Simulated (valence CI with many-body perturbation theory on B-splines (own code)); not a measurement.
Hyperfine factors and g values of Es LX

Computed by configuration interaction combined with many-body perturbation theory (CI+MBPT): four valence electrons over a frozen Dirac-Fock core [Kr], a basis of 7 s, 7 p, 8 d, 6 f, 4 g, 1 h functions for each j, with the one-electron correlation potential Σ1 (screened to all orders), the two-electron term Σ2, the three-electron term Σ3, Breit, model QED; selected single and double excitations, second order for the rest, scaled by the run's own slope (own B-spline code, finite nucleus).

No measured spectrum was set against this ion. As an estimate, large intervals hold to a few tenths of a per cent, small ones and those within an open d or f shell to about a per cent. Excitations out of the core, of the other parity, are not computed and may begin above about 207 eV (a cautious bound); beyond it only levels of the ground parity were kept, without lifetimes.

A/g_I is the dipole constant over the nuclear g factor μ/I (μ in nuclear magnetons, uniformly magnetised nucleus), B/Q the quadrupole constant per barn. Both hold the static response of the core; the bare values leave it out. Large factors of s and p1/2 electrons are usually good to 5 to 10 %; those of open d and f shells near neutrality can be off by tens of per cent, and small factors of p3/2, d and f electrons come from cancelling terms and can be off by a factor of two or in sign, in half-filled shells by more. B is blank for J = 1/2, where it vanishes, and for nearly pure S terms. Energies count from the lowest level. Levels with J = 0 are left out.

Levels are named by their leading jj configuration (3d3/2^4 stands for four electrons in 3d with j = 3/2), which in mixed levels can hold well under half, so a name can repeat and another be missing. Letters in brackets count levels of one name in rising energy.

| Level | E (cm⁻¹) | g | A/g_I (MHz) | A/g_I bare | B/Q (MHz/b) | B/Q bare |
| --- | --- | --- | --- | --- | --- | --- |
| (4d3/2^3 4d5/2) J=1 | 640560 | 1.492 | -12100 | -8850 | 14800 | 14200 |
| (4d3/2^3 4d5/2) J=4 | 700850 | 1.049 | 54200 | 54400 | 157 | -650 |
| (4d3/2^3 4d5/2) J=2 | 718100 | 1.169 | 36600 | 37600 | 65500 | 63400 |
| (4d3/2^3 4d5/2) J=3 | 731640 | 1.089 | 49000 | 49500 | 51900 | 50000 |
| (4d3/2^2 4d5/2^2) J=2 [a] | 1320200 | 1.346 | 5850 | 8010 | 28700 | 27800 |
| (4d3/2^2 4d5/2^2) J=4 [a] | 1340600 | 1.131 | 42400 | 43100 | -26400 | -26100 |
| (4d3/2^2 4d5/2^2) J=3 [a] | 1347400 | 1.195 | 31500 | 32700 | 9800 | 9390 |
| (4d3/2^2 4d5/2^2) J=5 | 1366700 | 1.082 | 48100 | 48500 | 45100 | 43400 |
| (4d3/2^2 4d5/2^2) J=6 | 1383800 | 1.063 | 51800 | 52100 | 58500 | 56200 |
| (4d3/2^2 4d5/2^2) J=1 | 1391300 | 1.022 | 60400 | 60500 | 11300 | 10800 |
| (4d3/2^2 4d5/2^2) J=3 [b] | 1401800 | 1.038 | 57100 | 57300 | 8330 | 8030 |
| (4d3/2^2 4d5/2^2) J=4 [b] | 1410100 | 1.032 | 55600 | 55700 | -8430 | -7830 |
| (4d3/2^2 4d5/2^2) J=2 [b] | 1416900 | 1.063 | 51500 | 51800 | 31000 | 30000 |
| (4d3/2^2 4d5/2^2) J=2 [c] | 1476300 | 0.955 | 69500 | 69000 | -9940 | -9770 |
| (4d3/2^2 4d5/2^2) J=4 [c] | 1499800 | 1.167 | 36700 | 37700 | 85700 | 82800 |
| (4d3/2^2 4d5/2^2) J=2 [d] | 1563300 | 1.077 | 51200 | 51600 | -41900 | -40300 |
| (4d3/2 4d5/2^3) J=4 [a] | 2023100 | 1.182 | 32800 | 33900 | -57500 | -55800 |
| (4d3/2 4d5/2^3) J=3 [a] | 2027100 | 1.237 | 22200 | 23600 | 8070 | 8100 |
| (4d3/2 4d5/2^3) J=1 [a] | 2051100 | 1.077 | 42800 | 43000 | 20500 | 19500 |
| (4d3/2 4d5/2^3) J=5 | 2062200 | 1.133 | 41100 | 41800 | -36000 | -35000 |
| (4d3/2 4d5/2^3) J=6 | 2066300 | 1.085 | 47300 | 47700 | 72400 | 70400 |
| (4d3/2 4d5/2^3) J=2 [a] | 2097800 | 1.049 | 55000 | 55200 | 41700 | 39900 |
| (4d3/2 4d5/2^3) J=3 [b] | 2107300 | 1.083 | 48200 | 48600 | 10000 | 10100 |
| (4d3/2 4d5/2^3) J=1 [b] | 2175000 | 1.374 | 8320 | 10800 | -39300 | -37700 |
| (4d3/2 4d5/2^3) J=3 [c] | 2177500 | 1.055 | 52400 | 52600 | 72500 | 69700 |
| (4d3/2 4d5/2^3) J=4 [b] | 2180300 | 1.051 | 52800 | 53000 | 69600 | 67600 |
| (4d3/2 4d5/2^3) J=2 [b] | 2193200 | 1.116 | 43800 | 44400 | -95800 | -92500 |
| (4d5/2^4) J=4 | 2755600 | 1.174 | 32900 | 33900 | -59900 | -57600 |
| (4d5/2^4) J=2 | 2797700 | 1.152 | 33700 | 34500 | 44600 | 42900 |

Timing: the calculation behind this took 74 s on one thread of Intel Xeon at 2.3 GHz. The host was shared, so the time is rough.
